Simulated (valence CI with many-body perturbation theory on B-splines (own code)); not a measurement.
## Pa LX: calculated level list

Level of theory: valence CI with perturbative core correlation (CI+MBPT): four valence electrons over a frozen Dirac-Fock core [Ar] 3d10, radial functions for each j: 11 s, 11 p, 10 d, 8 f, 5 g, 2 h, with the one-electron correlation potential Σ1, the two-electron term Σ2, the three-electron term Σ3, Breit, model QED; selected CI, second order for the rest, scaled by the run's own slope (own B-spline code, finite nucleus).

No measured spectrum was set against this ion. As an estimate, large intervals hold to a few tenths of a per cent, small ones and those within an open d or f shell to about a per cent. Among the levels kept, up to 430 cm⁻¹ of a level comes from second order outside the variational space, and about a tenth of that is noise between levels of different J, which matters for small intervals.

Levels 1 to 45 of 181, with energies above the lowest level, (4s^2 4p1/2^2) J=0. "Leading %" is the weight of the configuration and term that name the level; weights of strongly mixed levels are sums over their largest components and can fall short. In the jj column 3d3/2^4 stands for four electrons in 3d with j = 3/2. Lifetimes count E1, E2, E3, M1 and M2 decay at the calculated energies, and are blank where another channel may lead or the interval is too uncertain; long ones can be off by a factor of two.

| No. | Configuration | Term | J | E (× 10³ cm⁻¹) | Leading % | Leading jj | Lifetime |
| --- | --- | --- | --- | --- | --- | --- | --- |
| 1 | 4s2.4p2 | 3P | 0 | 0.00 | 68 | 4s^2 4p1/2^2 (100 %) |  |
| 2 | 4s2.4p2 | 3P | 1 | 2318.9 | 100 | 4s^2 4p1/2 4p3/2 (100 %) | 6.91 ns |
| 3 | 4s2.4p2 | 1D | 2 | 2364.7 | 65 | 4s^2 4p1/2 4p3/2 (100 %) | 81.1 ns |
| 4 | 4s.4p3 | 3P° | 2 | 3478.3 | 48 | 4s 4p1/2^2 4p3/2 (98 %) | 20.1 ps |
| 5 | 4s.4p3 | 3D° | 1 | 3635.0 | 31 | 4s 4p1/2^2 4p3/2 (94 %) | 480 fs |
| 6 | 4s2.4p.4d | 3F° | 2 | 4047.1 | 75 | 4s^2 4p1/2 4d3/2 (99 %) | 26.4 ps |
| 7 | 4s2.4p.4d | 3D° | 1 | 4254.9 | 49 | 4s^2 4p1/2 4d3/2 (94 %) | 131 fs |
| 8 | 4s2.4p.4d | 3P° | 2 | 4638.6 | 47 | 4s^2 4p1/2 4d5/2 (98 %) | 1.17 ps |
| 9 | 4s2.4p.4d | 3F° | 3 | 4649.4 | 50 | 4s^2 4p1/2 4d5/2 (99 %) | 1.57 ps |
| 10 | 4s2.4p2 | 3P | 2 | 4719.4 | 65 | 4s^2 4p3/2^2 (99 %) | 1.91 ns |
| 11 | 4s2.4p2 | 1S | 0 | 4818.8 | 68 | 4s^2 4p3/2^2 (99 %) | 1.76 ns |
| 12 | 4s.4p2.4d | 3D | 1 | 5219.7 | 46 | 4s 4p1/2^2 4d3/2 (99 %) | 8.81 ps |
| 13 | 4s.4p2.4d | 3D | 2 | 5262.8 | 30 | 4s 4p1/2^2 4d3/2 (98 %) | 8.79 ps |
| 14 | 4s.4p3 | 3D° | 2 | 5749.6 | 49 | 4s 4p1/2 4p3/2^2 (98 %) | 1.09 ps |
| 15 | 4s.4p2.4d | 3D | 3 | 5782.2 | 36 | 4s 4p1/2^2 4d5/2 (98 %) | 1.47 ps |
| 16 | 4s.4p3 | 3D° | 3 | 5848.5 | 97 | 4s 4p1/2 4p3/2^2 (97 %) | 1.36 ps |
| 17 | 4s.4p2.4d | 3F | 2 | 5869.8 | 27 | 4s 4p1/2^2 4d5/2 (97 %) | 1.38 ps |
| 18 | 4s.4p3 | 3P° | 0 | 5910.2 | 95 | 4s 4p1/2 4p3/2^2 (95 %) | 659 fs |
| 19 | 4s.4p3 | 3P° | 1 | 5995.0 | 42 | 4s 4p1/2 4p3/2^2 (95 %) | 379 fs |
| 20 | 4s.4p3 | 1D° | 2 | 6009.3 | 70 | 4s 4p1/2 4p3/2^2 (92 %) | 273 fs |
| 21 | 4s.4p3 | 3S° | 1 | 6025.3 | 35 | 4s 4p1/2 4p3/2^2 (98 %) | 213 fs |
| 22 | 4s2.4p.4f | 3G | 3 | 6500.8 | 72 | 4s^2 4p1/2 4f5/2 (98 %) | 1.89 ps |
| 23 | 4s2.4p.4d | 3D° | 2 | 6542.3 | 49 | 4s^2 4p3/2 4d3/2 (91 %) | 149 fs |
| 24 | 4s2.4p.4d | 3F° | 3 | 6559.9 | 48 | 4s^2 4p3/2 4d3/2 (97 %) | 215 fs |
| 25 | 4s2.4p.4d | 3P° | 0 | 6563.1 | 95 | 4s^2 4p3/2 4d3/2 (95 %) | 185 fs |
| 26 | 4s2.4p.4d | 3P° | 1 | 6563.2 | 54 | 4s^2 4p3/2 4d3/2 (95 %) | 175 fs |
| 27 | 4s2.4p.4f | 3F | 2 | 6568.2 | 46 | 4s^2 4p1/2 4f5/2 (98 %) | 1.91 ps |
| 28 | 4s2.4p.4f | 3D | 3 | 6690.0 | 52 | 4s^2 4p1/2 4f7/2 (98 %) | 2.33 ps |
| 29 | 4s2.4p.4f | 3G | 4 | 6692.8 | 42 | 4s^2 4p1/2 4f7/2 (99 %) | 3.07 ps |
| 30 | 4s2.4p.4d | 3F° | 4 | 6915.9 | 99 | 4s^2 4p3/2 4d5/2 (99 %) | 4.00 ns |
| 31 | 4s2.4p.4d | 3P° | 2 | 6974.3 | 44 | 4s^2 4p3/2 4d5/2 (97 %) | 2.03 ps |
| 32 | 4s2.4p.4d | 3D° | 3 | 7104.0 | 62 | 4s^2 4p3/2 4d5/2 (96 %) | 617 fs |
| 33 | 4s2.4p.4d | 1P° | 1 | 7140.6 | 63 | 4s^2 4p3/2 4d5/2 (98 %) | 965 fs |
| 34 | 4p4 | 3P | 2 | 7159.5 | 59 | 4p1/2^2 4p3/2^2 (87 %) | 326 fs |
| 35 | 4p4 | 1S | 0 | 7248.3 | 56 | 4p1/2^2 4p3/2^2 (87 %) | 337 fs |
| 36 | 4s.4p2.4d | 5D | 0 | 7439.5 | 81 | 4s 4p1/2 4p3/2 4d3/2 (95 %) | 3.57 ps |
| 37 | 4s.4p2.4d | 5D | 1 | 7441.1 | 51 | 4s 4p1/2 4p3/2 4d3/2 (99 %) | 7.30 ps |
| 38 | 4s.4p2.4d | 5F | 2 | 7446.9 | 43 | 4s 4p1/2 4p3/2 4d3/2 (95 %) | 1.52 ps |
| 39 | 4s.4p2.4d | 5F | 3 | 7477.8 | 43 | 4s 4p1/2 4p3/2 4d3/2 (97 %) | 5.73 ps |
| 40 | 4s.4p2.4d | 3G | 4 | 7569.1 | 32 | 4s 4p1/2 4p3/2 4d3/2 (95 %) | 14.8 ps |
| 41 | 4s.4p2.4d | 3F | 2 | 7646.1 | 64 | 4s 4p1/2 4p3/2 4d3/2 (94 %) | 350 fs |
| 42 | 4s.4p2.4d | 3D | 3 | 7681.8 | 31 | 4s 4p1/2 4p3/2 4d3/2 (95 %) | 199 fs |
| 43 | 4s.4p2.4f | 3F° | 2 | 7685.2 | 44 | 4s 4p1/2^2 4f5/2 (99 %) | 1.28 ps |
| 44 | 4s.4p2.4d | 3P | 1 | 7688.6 | 22 | 4s 4p1/2 4p3/2 4d3/2 (98 %) | 200 fs |
| 45 | 4s.4p2.4f | 3F° | 3 | 7697.5 | 29 | 4s 4p1/2^2 4f5/2 (97 %) | 1.66 ps |

The ionisation energy to 4s2.4p 2P°_1/2 of the next ion comes out as 4078.9 eV (NIST: 4077 ± 7 eV (theoretical)). All 181 levels together are meant to be complete up to 10638 × 10³ cm⁻¹.

Run time: a run of the calculation behind this took 2.2 min of wall time on one thread of Arm Neoverse V2. The host was shared with other jobs.
